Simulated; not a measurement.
A nudged elastic band was laid between two geometries of ClH3Sn + H (6 atoms, charge 0, multiplicity 2).

These are results of UKS PBE-D4/def2-SVP, not measurements.

```
movable images  : 5
climbing image  : yes
spring          : 5.0 eV/Å²
optimiser       : quadratic models (default)
start path      : through a guess of the saddle point
force threshold : 0.03 eV/Å
iteration limit : 54
end points      : relaxed
```

First end point:

```xyz
6
Properties=species:S:1:pos:R:3
Sn 0.003 0.000 -0.190
Cl 0.021 0.000 2.189
H 1.654 0.000 -0.688
H -0.828 1.433 -0.669
H -0.828 -1.433 -0.669
H -0.019 0.000 5.279
```

Last end point:

```xyz
6
Properties=species:S:1:pos:R:3
Sn 0.000 0.000 -0.262
Cl 0.003 0.000 3.396
H 1.636 0.000 -0.861
H -0.819 1.417 -0.859
H -0.819 -1.417 -0.859
H 0.001 0.000 4.697
```

(1) Which bonds break or form, and what moves?

(2) Give the energies along the band, and the barrier.

(3) What is the geometry of the highest image?

(4) What are the harmonic wavenumbers there?

Answers

(1) Bonds broken: Sn1–Cl2. Bonds formed: Cl2–H6. ClH3Sn + H becomes ClH + H3Sn.

(2) It converged. The highest image is number 3 of 0 to 6, 0.125 eV above the first end and 0.633 eV above the last; the last end lies 0.508 eV below the first. A vibrational analysis at the climbing image gives one clearly imaginary mode, 560i cm⁻¹: a first-order saddle point.

| image | path coordinate (Å) | energy (eV) | Sn1–Cl2 (Å) | Cl2–H6 (Å) |
| --- | --- | --- | --- | --- |
| 0 | 0.00 | 0.000 | 2.38 | 3.09 |
| 1 | 0.36 | 0.008 | 2.38 | 2.69 |
| 2 | 0.73 | 0.047 | 2.39 | 2.29 |
| 3 | 1.09 | 0.125 | 2.47 | 1.82 |
| 4 | 1.53 | -0.361 | 2.94 | 1.34 |
| 5 | 1.97 | -0.486 | 3.29 | 1.31 |
| 6 | 2.41 | -0.508 | 3.66 | 1.30 |

(3) 
```xyz
6
Properties=species:S:1:pos:R:3:forces:R:3
Sn 0.001 0.000 -0.003 0.00 0.00 -0.02
Cl 0.005 0.000 2.469 0.00 0.00 0.01
H 1.653 0.000 -0.506 0.00 0.00 0.00
H -0.826 1.431 -0.501 0.00 0.00 0.00
H -0.826 -1.431 -0.501 0.00 0.00 0.00
H -0.004 0.000 4.293 0.00 0.00 0.00
```

(4) 560i, 119, 119, 377, 407, 407, 661, 673, 673, 1835, 1873, 1873 cm⁻¹.

Run time: 110 s on 1 thread of Intel(R) Xeon(R) Platinum 8259CL CPU @ 2.50GHz (Skylake/Cascade Lake), on a shared host, peak memory 0.14 GiB.
